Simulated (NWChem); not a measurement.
|  | SMILES | formula | geometry optimised at |
|---|---|---|---|
| A | [Be]([SH])[NH2] | BeNH3S | B3LYP/6-31G* (spherical d) |
| B | I[SiH](I)F | SiHI2F | PBE-D3(BJ)/def2-SVP |
| C | [Br][BiH][Br] | BiHBr2 | PBE0/def2-SVP |
| D | [CH3][GeH2][NH2] | CH7GeN | PBE0/def2-SVP |

**Question.** Rank by dipole moment, lowest first, as NWChem gives it at Hartree-Fock/def2-SVP; def2 core potentials past Kr. Flexible species stand in one conformer each, which need not be the lowest.

**Answer.** B (1.38 D), D (1.77 D), A (2.36 D), C (4.31 D)
